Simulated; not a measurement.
Consider the substitution at a C–Si bond: `C[SiH2][SiH]([AlH2])Cl` + `COB(O)OC` → trimethyl borate + `[AlH2][SiH]([SiH3])Cl`.

Isolated molecules relaxed with PBE0-D4/def2-TZVP; ΔE leaves out vibrations. CCSD(T)/CBS is the MP2 limit (def2-TZVPP, def2-QZVPP) plus CCSD(T) − MP2 in def2-TZVPP, frozen cores. DFT in def2-TZVPP. Each species was taken in one conformer, which may not be the lowest.

```tsv
species	PBE-D4 energy (Eh)
`C[SiH2][SiH]([AlH2])Cl`	-1323.94416
`COB(O)OC`	-330.83944
`COB(OC)OC`	-370.09314
`[AlH2][SiH]([SiH3])Cl`	-1284.65513
```

Question: Work out ΔE.

Answer: ΔE = (-370.09314) + (-1284.65513) − (-1323.94416) − (-330.83944) = 0.03533 Eh = +92.8 kJ/mol. CCSD(T)/CBS gives +94.1 kJ/mol.

Largest T1 diagnostic among the species: 0.012.

In def2-TZVPP, CCSD(T) changes the Hartree–Fock value by +12.2 kJ/mol (the triples alone add +1.0 kJ/mol) and MP2 changes it by +20.2 kJ/mol.

Wall-clock times of runs on species here: CCSD(T)/def2-TZVPP single point (4 runs), 18 s to 22 min each. They ran on 2 to 4 threads of various AMD EPYC, Arm Neoverse and Intel Xeon processors, plus one NVIDIA H100 GPU for one of the runs. Shared hosts and GPUs; development build.
